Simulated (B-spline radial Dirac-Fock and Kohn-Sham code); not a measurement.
Radiative decay of the 3d3/2 hole in At⁵⁺

System: the At⁵⁺ ion in the configuration [Xe] 4f14 5d10 6s2.

Method: one-electron (LDA, Dirac) transition rates at Dirac-Fock energies. Computed with a radial atomic solver.

| line | multipole | energy (eV) | width (meV) | share (%) |
| --- | --- | --- | --- | --- |
| M4-N2 | E1 | 1998.2 | 4.15 | 3.96 |
| M4-N3 | E1 | 2145.4 | 0.413 | 0.394 |
| M4-N6 | E1 | 2697.9 | 99.4 | 94.7 |
| M4-O2 | E1 | 2757.7 | 0.857 | 0.817 |
| M4-O3 | E1 | 2787.5 | 0.0847 | 0.0808 |

The listed lines hold 100.0 % of the radiative rate. The radiative width is 0.105 eV in the length form and 0.106 eV in the velocity form; the two differ because the transition energies are not eigenvalue differences of the potential that gave the orbitals.
